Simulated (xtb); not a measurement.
xtb input:

```bash
xtb mol.xyz --gfn 1 --sp --chrg 0 --uhf 1
```
mol.xyz:
```
22

C      1.58435178    -1.06342661    -0.83563525
C      0.86420597    -0.22815173     0.17196335
C      1.68422006     0.70210177     1.00488254
C     -0.61878987     0.04178093    -0.00650249
C     -1.36283582    -1.21535707    -0.48563152
C     -0.80635674     1.15525097    -1.06442814
C     -1.26547002     0.50593126     1.30876715
H      1.10040918    -2.02631511    -1.00883085
H      1.64390382    -0.56800946    -1.81857188
H      2.61074461    -1.25784108    -0.52120477
H      1.26365490     0.85963603     1.99969877
H      1.77223963     1.70078435     0.54658713
H      2.70025058     0.32449672     1.12834156
H     -2.43355125    -1.01302271    -0.55377064
H     -1.02637958    -1.53686193    -1.47145842
H     -1.21897131    -2.04465825     0.21010096
H     -0.38792934     0.85760966    -2.02744335
H     -1.86812778     1.36859880    -1.21147068
H     -0.31875575     2.08050007    -0.75261165
H     -2.34001442     0.64057472     1.17006202
H     -0.85701016     1.45734751     1.64992768
H     -1.11641541    -0.23161641     2.10015031
```

Q: Which total energy does the run end on?

A: -22.84800 Eh (GFN1-xTB).
